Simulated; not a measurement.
`C[Si](F)(F)F` + HBr → `F[Si](F)(F)Br` + CH₄ at 700 K and 1 bar (ligand exchange at the Si–C bond).

Isolated molecules relaxed with PBE0-D4/def2-TZVP; ΔE leaves out vibrations. CBS: MP2 limit from def2 TZ/QZ plus the TZ coupled-cluster correction, frozen cores. This one scheme is used for every species. For Br outer-core shells are correlated without core-valence functions, which leaves a few kJ/mol of doubt a bond. Scalar relativity is left out up to krypton.

```
        species  CCSD(T)/CBS energy (Eh)  H − E (kJ/mol)  S (J/(mol·K))
 `C[Si](F)(F)F`               -628.55041           187.2          412.5
            HBr              -2573.91920            36.5          223.7
`F[Si](F)(F)Br`              -3162.03492            82.3          396.9
            CH₄                -40.46206           145.9          224.0
```

H − E and S are ideal-gas, rigid-rotor, harmonic terms from PBE0-D4/def2-TZVP. 1 Eh = 2625.50 kJ/mol, R = 8.31446 J/(mol·K).

Task: By hand: ΔE, ΔH, ΔS and ΔG.

Result: ΔE = (-3162.03492) + (-40.46206) − (-628.55041) − (-2573.91920) = -0.02737 Eh = -71.9 kJ/mol. Δ(H − E) = 82.3 + 145.9 − 187.2 − 36.5 = 4.5, so ΔH = -67.4 kJ/mol. ΔS = 396.9 + 224.0 − 412.5 − 223.7 = -15.3 J/(mol·K). ΔG = -67.4 − 700 × (-15.3)/1000 = -56.7 kJ/mol.

Task: By hand: the equilibrium constant, and the temperature at which ΔG would vanish if ΔH and ΔS stayed fixed.

Result: log₁₀ K = −ΔG/(RT ln 10) = 4.2. ΔG = 0 at ΔH/ΔS = 4405 K, far beyond where these terms or the molecules hold.

ΔH outweighs TΔS. A doubt of 5 kJ/mol in ΔE shifts log₁₀ K by 0.4 here. These are equilibria of isolated gas molecules and say nothing of rates. Largest T1 diagnostic: 0.011 (customary marks: 0.02 for closed shells, 0.045 for open ones).

Wall times of runs on species here (2 to 8 atoms): PBE0-D4/def2-TZVP relaxation (4 runs), 0.85 to 36 s each; PBE0-D4/def2-TZVP vibrational analysis (4 runs), 1.7 s to 2.6 min each. They ran on 2 threads of AMD EPYC 7R13 (where recorded). Some hosts were shared with other jobs. The program was a development build.
